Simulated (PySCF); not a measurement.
Match each property card to its molecule.

Structures:
1. `C1C[NH2+]C1`
2. `C[Se](C)->[Al]([F])([F])[F]`
3. `[AsH3]->[Co+]1234(<-[AsH3])<-[cH]5[cH]->1[cH]->2[cH-]->3[cH]->45`

Card P (geometry PBE0-D3(BJ)/def2-SVP):
- Rotational constants A, B, C: 0.923, 0.916, 0.520 GHz
- Static isotropic polarisability (B3LYP/def2-SVPD): 151.6 au
- HOMO energy (B3LYP/def2-SVPD): -4.41 eV
- Lowest singlet excitation (TDDFT B3LYP/def2-SVPD): 1.40 eV (884 nm, f = 0.000)
- Lowest triplet excitation (Tamm–Dancoff) (TDA B3LYP/def2-SVPD): 0.74 eV
- Strongest line among the 15 lowest singlet transitions (TDDFT B3LYP/def2-SVPD): S8 at 3.62 eV (342 nm, f = 0.052)

Card Q (geometry PBE0-D3(BJ)/def2-SVP):
* Rotational constants A, B, C: 1.950, 1.045, 0.965 GHz
* Static isotropic polarisability (B3LYP/def2-SVPD): 73.0 au
* Strongest line among the 15 lowest singlet transitions (TDDFT B3LYP/def2-SVPD): S5 at 7.98 eV (155 nm, f = 0.081)
* Core binding energies (ΔSCF SCAN, pcX-2 on the ionised atom, pcseg-1 elsewhere, spin-free X2C): C1s 292.0 (×2), F1s 691.3 (×3), Al1s 1567.9 eV
* 13C chemical shifts (computed TMS as zero) by class (GIAO B3LYP/pcSseg-1 (pcSseg-2 on Al)): 19.0 (2 C) ppm

Card R (geometry GFN2-xTB):
- Rotational constants A, B, C: 11.282, 10.561, 6.323 GHz
- Static isotropic polarisability (PBE0/def2-SVPD): 37.1 au
- Strongest line among the 8 lowest singlet transitions (TDDFT PBE0/def2-SVPD): S2 at 8.95 eV (139 nm, f = 0.022)
- Isotropic shieldings of nuclei other than C and H, by class (GIAO PBE0/pcSseg-1): 213 (1 N) ppm
- HOMO energy (PBE0/def2-SVPD): -14.91 eV

Each SMILES stands for a single optimised conformer of the isolated species, non-relativistic unless stated; the electronic structure was computed with PySCF and density fitting. NMR classes are plain means over equivalent atoms (diastereotopic ones count apart unless rotation or inversion swaps them), as if these changed places fast.

Task: Which card belongs to which structure?

Result: P = 3, Q = 2, R = 1. What ties each card to its structure:
- 1 (card R), [C3H8N]+, monoisotopic mass 58.1 u, 4 heavy atoms: a HOMO at -14.91 eV for the only species of charge +1; an asymmetric top with C = 6.323 GHz, the highest such constant on the cards; polarisability 37.1 au for 32 electrons.
- 2 (card Q), C2H6AlF3Se, monoisotopic mass 193.9 u, 7 heavy atoms: 2 C in 1 class; core lines of Al, C and F; an asymmetric top with C = 0.965 GHz; polarisability 73.0 au for 92 electrons. NMR values of atoms bound to Se lack the spin–orbit term that these neighbours bring.
- 3 (card P), C5H11As2Co, monoisotopic mass 279.9 u, 8 heavy atoms: a nearly oblate symmetric top with C = 0.520 GHz, the lowest such constant on the cards; polarisability 151.6 au for 134 electrons.

Cost: 8 timed runs behind this (inputs of 12 to 19 atoms) took 7.7 s to 8.5 min of wall time each (median 52 s), on 1 to 2 threads of AMD EPYC 9R45 or Arm Neoverse V1 (where recorded). Among them: PBE0/pcSseg-1 NMR shielding (12 atoms), 7.7 s on one thread; TDDFT PBE0/def2-SVPD (12 atoms), 8.3 s on one thread; B3LYP/pcSseg-1 Al:pcSseg-2 NMR shielding (13 atoms), 27 s on one thread; TDDFT B3LYP/def2-SVPD (2 runs, 13 to 19 atoms), 70 to 76 s each on 1 to 2 threads; PBE0-D3(BJ)/def2-SVP geometry optimisation (2 runs, 13 to 19 atoms), 3 to 8.5 min each on 1 to 2 threads. Each time covers all that its run computed. Some hosts were shared with other jobs.
